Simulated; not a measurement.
# Ligand exchange: CH2F2 + BH(CH3)I → CH2FI + BH(CH3)F

Species: CH2F2 (difluoromethane) `FCF`, singlet; BH(CH3)I, singlet; CH2FI (fluoroiodomethane) `FCI`, singlet; BH(CH3)F, singlet. The partners trade F for I: C–F and B–I bonds give way to C–I and B–F.

Shapes, held fixed at every level: PBE0-D4/def2-TZVP. Programs: an electronic-structure code. The zero-point and thermal change to 298 K, harmonic and unscaled (PBE0-D4/def2-TZVP), is -1.3 kJ/mol.

Problem. Estimate ΔH(298 K) of this reaction.

Solution. The highest level, CCSD(T)/def2-TZVPP, gives ΔH(298 K) = -70.5 kJ/mol; the levels span -76.6 to -62.3. The column of differences is taken from that level and isn't an error. No measured value is set beside it here. For atoms past krypton def2 sets carry core potentials with scalar relativity. Outer-core shells of I are correlated in most correlated rows, in sets that cover them unevenly. Core time is wall time times threads, on shared x86 and Arm servers, and rough.

```json
{"level": "HF/def2-TZVPP", "kind": "Hartree–Fock", "ΔH(298 K) (kJ/mol)": "-67.0", "less CCSD(T)/def2-TZVPP": "+3.5", "core time (sum over the molecules)": "–"}
{"level": "PBE0-D4/def2-TZVPP", "kind": "global hybrid", "ΔH(298 K) (kJ/mol)": "-68.0", "less CCSD(T)/def2-TZVPP": "+2.5", "core time (sum over the molecules)": "9.1 s"}
{"level": "r2SCAN0-D4/def2-TZVPP", "kind": "global hybrid", "ΔH(298 K) (kJ/mol)": "-68.9", "less CCSD(T)/def2-TZVPP": "+1.6", "core time (sum over the molecules)": "13 s"}
{"level": "wB97M-V/def2-TZVPP", "kind": "range-separated hybrid", "ΔH(298 K) (kJ/mol)": "-74.6", "less CCSD(T)/def2-TZVPP": "-4.1", "core time (sum over the molecules)": "31 s"}
{"level": "wB97X-V/def2-TZVPP", "kind": "range-separated hybrid", "ΔH(298 K) (kJ/mol)": "-71.0", "less CCSD(T)/def2-TZVPP": "-0.5", "core time (sum over the molecules)": "23 s"}
{"level": "B2PLYP/def2-TZVPP", "kind": "double hybrid", "ΔH(298 K) (kJ/mol)": "-76.6", "less CCSD(T)/def2-TZVPP": "-6.1", "core time (sum over the molecules)": "16 s"}
{"level": "CCSD/def2-SVP", "kind": "coupled cluster or CI", "ΔH(298 K) (kJ/mol)": "-62.3", "less CCSD(T)/def2-TZVPP": "+8.2", "core time (sum over the molecules)": "–"}
{"level": "CCSD(T)/def2-TZVPP", "kind": "coupled cluster or CI", "ΔH(298 K) (kJ/mol)": "-70.5", "less CCSD(T)/def2-TZVPP": "0.0", "core time (sum over the molecules)": "1.7 min"}
```

Time and hardware: 32 timed runs behind this (inputs of 5 to 7 atoms) took 0.3 to 51 s of wall time each (median 2.2 s), on 2 threads of AMD EPYC 7R13 (where recorded). For example: CCSD(T)/def2-SVP single point (4 runs), 0.3 to 1.9 s each; PBE0-D4/def2-TZVPP single point (4 runs), 0.45 to 1.7 s each; r2SCAN0-D4/def2-TZVPP single point (4 runs), 0.8 to 2.5 s each; wB97M-V/def2-TZVPP single point (4 runs), 1.6 to 5.5 s each; CCSD(T)/def2-TZVPP single point (4 runs), 2.5 to 30 s each; PBE0-D4/def2-TZVP vibrational analysis (4 runs), 7 to 51 s each. Each time covers all that its run computed. Some hosts were shared, and the program was a development build.
